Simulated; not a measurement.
The numbers below are computed, except where a source is named.
All-electron atom: neutral protactinium in [Rn] 5f2 6d1 7s2.

Level of theory: scalar-relativistic Kohn-Sham, TASK exchange with Perdew-Wang LDA correlation, spin-unpolarised, spherical densities, finite nucleus; meta-GGA in the generalised Kohn-Sham scheme; Fermi nuclear charge, rms radius 5.6995 fm (a radial shooting solver on a logarithmic mesh with Libxc functionals).

Energy parts (eV):
part                       energy
total                  -739916.64
kinetic                 865253.27
electron-nucleus      -1868748.29
Hartree                 276076.37
exchange-correlation    -12497.98

Orbitals (lengths in bohr, moments of r in powers of bohr; r(max) is where P^2 peaks):
| orbital | occ. | eigenvalue (eV) | <r^2> | r(max) |
|---|---|---|---|---|
| 1s | 2 | -113030.3 | 0.0002703 | 0.008290 |
| 2s | 2 | -21092.19 | 0.004045 | 0.04914 |
| 2p | 6 | -17599.45 | 0.003595 | 0.04184 |
| 3s | 2 | -5322.376 | 0.02591 | 0.1390 |
| 3p | 6 | -4347.191 | 0.02766 | 0.1414 |
| 3d | 10 | -3481.317 | 0.02303 | 0.1156 |
| 4s | 2 | -1355.567 | 0.1201 | 0.3099 |
| 4p | 6 | -1035.411 | 0.1398 | 0.3306 |
| 4d | 10 | -706.0260 | 0.1529 | 0.3338 |
| 4f | 14 | -354.4019 | 0.1540 | 0.2910 |
| 5s | 2 | -302.0560 | 0.5235 | 0.6475 |
| 5p | 6 | -202.9613 | 0.6658 | 0.7186 |
| 5d | 10 | -96.2479 | 0.9395 | 0.8147 |
| 6s | 2 | -48.4414 | 2.594 | 1.390 |
| 6p | 6 | -24.0284 | 3.952 | 1.654 |
| 7s | 2 | -4.4857 | 19.84 | 3.694 |
| 6d | 1 | -1.8455 | 13.11 | 2.381 |
| 5f | 2 | -1.5942 | 3.209 | 1.099 |

The highest occupied level is 5f at -1.594 eV. The density falls to 0.001 e/bohr^3 at r = 5.48 bohr.

Cost: the run behind this took 0.21 s (wall time) on one thread (processor not recorded).
